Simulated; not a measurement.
The ytterbium ion Yb3+, 67 electrons, occupied as [Kr] 4d10 4f14 5s1 5p6 (not the ground configuration).

All-electron calculation, scalar-relativistic Kohn-Sham, AM05, spin-polarised, spherical densities, finite nucleus; open shells are filled with parallel spins first (spin-orbit coupling, left out, can overturn this in heavy ions); Fermi nuclear charge, rms radius 5.3108 fm. Program: a radial shooting solver on a logarithmic mesh with Libxc functionals.

Energy parts (eV):
| part | energy |
|---|---|
| total | -382220.15 |
| kinetic | 416331.47 |
| electron-nucleus | -938985.55 |
| Hartree | 148151.72 |
| exchange-correlation | -7717.78 |

Orbitals (lengths in bohr, moments of r in powers of bohr; r(max) is where P^2 peaks):
orbital  occ.  eigenvalue (eV)   r(max)
1s up       1        -61208.12  0.01238
1s down     1        -61207.99  0.01238
2s up       1        -10397.45  0.07063
2s down     1        -10397.37  0.07063
2p up       3        -9171.645  0.05757
2p down     3        -9171.563  0.05757
3s up       1        -2366.262   0.1996
3s down     1        -2366.188   0.1996
3p up       3        -1996.636   0.1967
3p down     3        -1996.560   0.1967
3d up       5        -1545.720   0.1602
3d down     5        -1545.645   0.1602
4s up       1        -489.4338   0.4553
4s down     1        -489.3062   0.4553
4p up       3        -368.1259   0.4766
4p down     3        -367.9745   0.4766
4d up       5        -208.3626   0.4913
4d down     5        -208.1450   0.4913
5s up       1         -85.6978    1.067
5s down     0         -84.7251    1.066
5p up       3         -57.2619    1.217
5p down     3         -56.4091    1.219
4f up       7         -33.6835   0.4837
4f down     7         -33.2500   0.4831
5d up       0         -25.1975    1.666
5d down     0         -24.7698    1.687
6s up       0         -23.9917    2.644
6s down     0         -23.8871    2.654

The highest occupied level is 4f down at -33.250 eV. The configuration is held as typed, so some empty levels lie below it. Spin moment in Bohr magnetons: 1. Summed over all electrons, <r^2> = 32.35 bohr^2, which gives a Langevin (diamagnetic) susceptibility term of -25.6 x 10^-6 cm^3/mol. The spin density at the nucleus is 525.5 e/bohr^3 (1s 1.5, 2s 0.4, 3s 0.2, 4s -0.3, 5s 523.7). The density falls to 0.001 e/bohr^3 at r = 3.11 bohr.

Cost: the run behind this took 0.33 s (wall time) on one thread (processor not recorded).
